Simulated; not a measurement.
Results of a calculation; reference values are marked as such.
Mn19+, configuration [He] 2s2 2p2. Code: a radial shooting solver on a logarithmic mesh with Libxc functionals. Model: Dirac Kohn-Sham, LDA (Slater exchange, Perdew-Wang correlation), spin-unpolarised, spherical densities, point nucleus; open shells fill j = l - 1/2 first.

Normalised radial functions P(r) = r R(r) (large component), r in bohr:

```
   r/bohr * 2p3/2 (the largest magnitude, 2.05, reaches the edge; | marks zero)
 0.002501 *
 0.003129 *
 0.003883 *
 0.004819 *
 0.006029 *
 0.007483 |*
 0.009287 |*
  0.01162 | *
  0.01442 |  *
   0.0179 |   *
  0.02239 |    *
  0.02779 |       *
  0.03449 |          *
  0.04315 |               *
  0.05355 |                    *
  0.06646 |                           *
  0.08315 |                                   *
   0.1032 |                                           *
   0.1281 |                                                  *
   0.1602 |                                                      *
   0.1989 |                                                      *
   0.2468 |                                                *
   0.3088 |                                      *
   0.3832 |                          *
   0.4756 |              *
    0.595 |      *
   0.7385 | *
   0.9166 |*
    1.147 *
    1.423 *
    1.766 *
```

2p3/2 (empty): eigenvalue -1473.4 eV, 0 radial nodes, <r> = 0.225 bohr, 90 % of the charge inside 0.363 bohr.

Timing: the calculation behind this took 0.06 s on one thread (processor not recorded).
